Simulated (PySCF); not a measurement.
Isomers of C8H9N, mass 119.073 u with the commonest isotopes. Method: PySCF, PBE0-D3(BJ)/def2-SVP geometry optimisation, gas phase. One conformer each, none proved a minimum here; rigid rotors.

Question: Order these by out-of-plane moment Σ m c² = (Ia + Ib − Ic)/2, largest first.
A. `[CH2:1]=[C:2]1[CH2:3][C@H:4]([CH2:5][C:6]#[N:7])[C:8]1=[CH2:9]` with C3–C4–C5–C6 -172°
B. `[H]/[N:1]=[CH:2]\[C:3]1=[CH:4][CH:5]=[CH:6][C:7]12[CH2:8][CH2:9]2` with N1–C2–C3–C4 1°
C. `[H]/[N:1]=[CH:2]\[C:3]1=[CH:4][CH:5]=[CH:6][CH2:7][CH:8]=[CH:9]1` with N1–C2–C3–C4 175°, C3–C4–C5–C6 31°, C5–C6–C7–C8 -67°, C6–C7–C8–C9 68°, C2–C3–C9–C8 153°

Answer: B (19.53 u·Å²), C (16.14 u·Å²), A (14.83 u·Å²).

Question: Order these by rotational constant B, largest first.
A. `[CH2:1]=[C:2]1[CH2:3][C@H:4]([CH2:5][C:6]#[N:7])[C:8]1=[CH2:9]` with C3–C4–C5–C6 -172°
B. `[H]/[N:1]=[CH:2]\[C:3]1=[CH:4][CH:5]=[CH:6][CH2:7][CH:8]=[CH:9]1` with N1–C2–C3–C4 175°, C3–C4–C5–C6 31°, C5–C6–C7–C8 -67°, C6–C7–C8–C9 68°, C2–C3–C9–C8 153°
C. `[H]/[N:1]=[CH:2]\[C:3]1=[CH:4][CH:5]=[CH:6][C:7]12[CH2:8][CH2:9]2` with N1–C2–C3–C4 1°

Answer: C (1636 MHz), B (1247 MHz), A (1051 MHz).

Question: Order these by dipole moment, smallest first.
A. `[H]/[N:1]=[CH:2]\[C:3]1=[CH:4][CH:5]=[CH:6][CH2:7][CH:8]=[CH:9]1` with N1–C2–C3–C4 175°, C3–C4–C5–C6 31°, C5–C6–C7–C8 -67°, C6–C7–C8–C9 68°, C2–C3–C9–C8 153°
B. `[H]/[N:1]=[CH:2]\[C:3]1=[CH:4][CH:5]=[CH:6][C:7]12[CH2:8][CH2:9]2` with N1–C2–C3–C4 1°
C. `[CH2:1]=[C:2]1[CH2:3][C@H:4]([CH2:5][C:6]#[N:7])[C:8]1=[CH2:9]` with C3–C4–C5–C6 -172°

Answer: B (3.11 D), A (3.34 D), C (3.81 D).

```
               SMILES  point group  Ia (u·Å²)  Ib (u·Å²)  Ic (u·Å²)      κ  μa (D)  μb (D)  μc (D)
 [H]/N=C\C1=CC=CCC=C1           C1     148.38     405.34     521.44  -0.77    3.32    0.23    0.33
[H]/N=C\C1=CC=CC12CC2            –     206.14     308.88     475.96  -0.17    3.10    0.32    0.00
 C=C1C[C@H](CC#N)C1=C           C1     139.97     480.93     591.24  -0.86    3.08    2.22    0.35
```

Timing: 3 timed runs behind this (PBE0-D3(BJ)/def2-SVP geometry optimisation; inputs of 18 atoms) took 27 s to 1.8 min of wall time each, on one thread of AMD EPYC 9R14 (where recorded). Some hosts were shared, so the times are rough.
